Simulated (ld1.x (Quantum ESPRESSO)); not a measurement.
## PBE PAW dataset for S, scalar-relativistic all-electron reference.

ld1.x (Quantum ESPRESSO) 7.5 was run on this input:

```
&input
   title='S', zed=16., rel=1, dft='PBE', iswitch=3,
   config='[Ne] 3s1.75 3p4.25',
   nld=2, rlderiv=1.95, eminld=-3.0, emaxld=5.0, deld=0.02
 /
 &inputp
   pseudotype=3, lpaw=.true., tm=.true., lloc=-1, rcloc=0.85,
   nlcc=.true., new_core_ps=.true.,
   which_augfun='BESSEL', rmatch_augfun=0.85,
   file_pseudopw='S.UPF', file_wfcaegen='ae.wfc', file_wfcncgen='nc.wfc', file_beta='beta', file_chi='chi', file_wfcusgen='us.wfc'
 /
4
3S  1  0   1.75   0.00  0.85  1.00  0.0
3S  1  0   0.00  -0.80  0.85  1.00  0.0
3P  2  1   4.25   0.00  1.60  1.80  0.0
3P  2  1   0.00   1.35  1.60  1.80  0.0
 &test
   configts(1)='3s1.75 3p4.25'
 /
```

Command:

```bash
ld1.x < S.in > S.out
```

The program printed (shortened: banner, matrices, multipoles, cross overlaps and the repeated all-electron block are left out):

```
[... start of the log left out ...]
     normalization and overlap integrals

     s(1S/1S) =  1.000000  <r> =   0.0969  <r2> =    0.0126  r(max) =   0.0633
     s(2S/2S) =  1.000000  <r> =   0.4790  <r2> =    0.2730  r(max) =   0.3877
     s(2P/2P) =  1.000000  <r> =   0.4425  <r2> =    0.2448  r(max) =   0.3254
     s(3S/3S) =  1.000000  <r> =   1.6910  <r2> =    3.3280  r(max) =   1.4048
     s(3P/3P) =  1.000000  <r> =   2.0620  <r2> =    5.1238  r(max) =   1.5919

     ------------------------ End of All-electron run ------------------------

     --------------------- Generating PAW atomic setup --------------------

      Generating local potential from pseudized AE potential:
      Matching radius rcloc =   0.8500

      Local pseudo, rcloc= 0.841 Estimated cut-off energy=    34.15 Ry

      Computing core charge for nlcc:

       r > 0.88 : true rho core
      Core charge pseudized with two Bessel functions
      Integrated core pseudo-charge :   4.81
      Wfc-us  3S rcutus= 1.002  Estimated cut-off energy=   116.68 Ry
      Wfc-us  3S rcutus= 1.002  Estimated cut-off energy=   117.17 Ry
      Wfc-us  3P rcutus= 1.781  Estimated cut-off energy=    23.98 Ry
      Wfc-us  3P rcutus= 1.781  Estimated cut-off energy=    29.74 Ry

     Required augmentation: BESSEL   radius:    0.850000
     Suggested rho cutoff for augmentation:  75.05 Ry

 %%%%%%%%%%%%%%%%%%%%%%%%%%%%%%%%%%%%%%%%%%%%%%%%%%%%%%%%%%%%%%%%%%%%%%%%%%%%%%
     Error in routine new_paw_hamiltonian (1):
     negative rho
 %%%%%%%%%%%%%%%%%%%%%%%%%%%%%%%%%%%%%%%%%%%%%%%%%%%%%%%%%%%%%%%%%%%%%%%%%%%%%%

     stopping ...
```

The run stopped because the spherical valence density built from the smooth waves and the augmentation charge turned negative at some radius.

The run took about 0.75 s on one core of a shared server CPU.
